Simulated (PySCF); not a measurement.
Ranking problems on computed properties.

All species are isolated and taken at one optimised geometry (atoms past krypton carry core potentials, spin–orbit coupling is left out). Electronic properties by PySCF.

Dipoles, sizes and rotational constants follow the conformer. The torsions of the flexible species, by atom-mapped SMILES:
- `[CH:1]#[C:2][C:3]1=[C:4]([N:5]=[CH2:6])[CH:7]=[CH:8][CH2:9]1`: C3–C4–N5–C6 48°
- `[CH3:1][Si:2]([CH3:3])([CH3:4])[O:5][c:6]1[cH:7][cH:8][o:9][cH:10]1`: C1–Si2–O5–C6 -178°, Si2–O5–C6–C7 -5°
- `[CH3:1][CH:2]([CH3:3])[CH2:4][C:5]#[N:6]`: C1–C2–C4–C5 -63°
- `[CH3:1]/[CH:2]=[CH:3]/[CH:4]([Cl:5])[Cl:6]`: C2–C3–C4–Cl5 -120°

The conformers of `CC1=NCCC1` and `[SiH3][SiH2]N1CCCC1` aren't listed.

Question: Rank by smallest rotational constant, highest first (PBE0-D3(BJ)/def2-SVP).
A. `CC#Cc1ccccn1`
B. `C[Si](C)(C)Oc1ccoc1`
C. `c1ccn2cccc2c1`
D. `[F][BiH2]`
E. `ClC(Cl)/C=C/C`
F. `Cc1ccc(C#N)cc1`
G. `CC(C)CC#N`
H. `C#CC1=C(N=C)C=CC1`

Answer: D (6.627 GHz), G (2.248 GHz), C (1.182 GHz), H (1.010 GHz), E (0.956 GHz), F (0.836 GHz), A (0.737 GHz), B (0.603 GHz).

By how much do the two ends of that ranking differ?

By 6.024 GHz, between `[H][Bi]([H])[F]` and `C[Si](C)(C)Oc1ccoc1`.

Question: Rank by lowest singlet excitation, lowest first (TDDFT CAM-B3LYP/def2-SVPD at PBE0-D3(BJ)/def2-SVP geometries).
A. `[SiH3][SiH2]N1CCCC1`
B. `CC1=NCCC1`
C. `C1=CC2=CC=CN2C=C1`
D. `c1ccc2[nH]ccc2c1`
E. `[BiH2][F]`
F. `C[Si](C)(C)Oc1ccoc1`

Answer: C (3.93 eV), E (4.92 eV), D (5.02 eV), A (5.56 eV), B (5.67 eV), F (5.84 eV).

Question: Rank by dipole moment, highest first (CAM-B3LYP/def2-SVPD at PBE0-D3(BJ)/def2-SVP geometries).
A. `[H][Bi]([H])[F]`
B. `C[Si](C)(C)Oc1ccoc1`
C. `C/C=C/C(Cl)Cl`
D. `c1n2ccccc2cc1`
E. `CC1=CC=C(C#N)C=C1`

Answer: E (5.37 D), A (3.68 D), C (2.88 D), B (2.15 D), D (1.20 D).

Question: Rank by vertical ionisation energy, highest first (ΔSCF CAM-B3LYP/def2-SVPD at PBE0-D3(BJ)/def2-SVP geometries).
A. `n12cccc1cccc2`
B. `c1c(C)ccc(c1)C#N`
C. `C/C=C/C(Cl)Cl`
D. `N1CCCCC=1`
E. `C1CN([SiH2][SiH3])CC1`
F. `c1ccc2[nH]ccc2c1`

Answer: C (9.85 eV), B (9.35 eV), D (8.96 eV), E (8.19 eV), F (7.84 eV), A (7.27 eV).

Give the two extremes of that set in kJ/mol.

`c1ccn2cccc2c1`: 701 kJ/mol; `C/C=C/C(Cl)Cl`: 950 kJ/mol.

Question: Rank by HOMO–LUMO gap, lowest first (CAM-B3LYP/def2-SVPD at PBE0-D3(BJ)/def2-SVP geometries).
A. `[SiH3][SiH2]N1CCCC1`
B. `[H][Bi]([H])[F]`
C. `c1ccn2cccc2c1`
D. `Cc1ccc(C#N)cc1`
E. `C/C=C/C(Cl)Cl`
F. `C1N=CCCC1`
G. `CC1=NCCC1`

Answer: C (6.85 eV), D (8.23 eV), B (8.51 eV), A (8.74 eV), F (9.26 eV), E (9.52 eV), G (10.00 eV).

By how much do the two ends of that ranking differ?

By 3.15 eV, between `CC1=NCCC1` and `c1ccn2cccc2c1`.

Question: Rank by static isotropic polarisability, lowest first (CAM-B3LYP/def2-SVPD at PBE0-D3(BJ)/def2-SVP geometries).
A. `[H][Bi]([H])[F]`
B. `C/C=C/C(Cl)Cl`
C. `c1cc(O[Si](C)(C)C)co1`
D. `C1=CC2=CC=CN2C=C1`

Answer: A (46.7 au), B (81.1 au), D (100.9 au), C (111.1 au).

Wall-clock times with 4 to 22 atoms in the input: PBE0-D3(BJ)/def2-SVP geometry optimisation (8 runs), 4.9 s to 9.1 min each; TDDFT CAM-B3LYP/def2-SVPD (9 runs), 9.7 s to 7.3 min each. They ran on one thread of various AMD EPYC and Arm Neoverse processors (where recorded). This isn't a like-for-like benchmark. Some hosts were shared with other jobs.
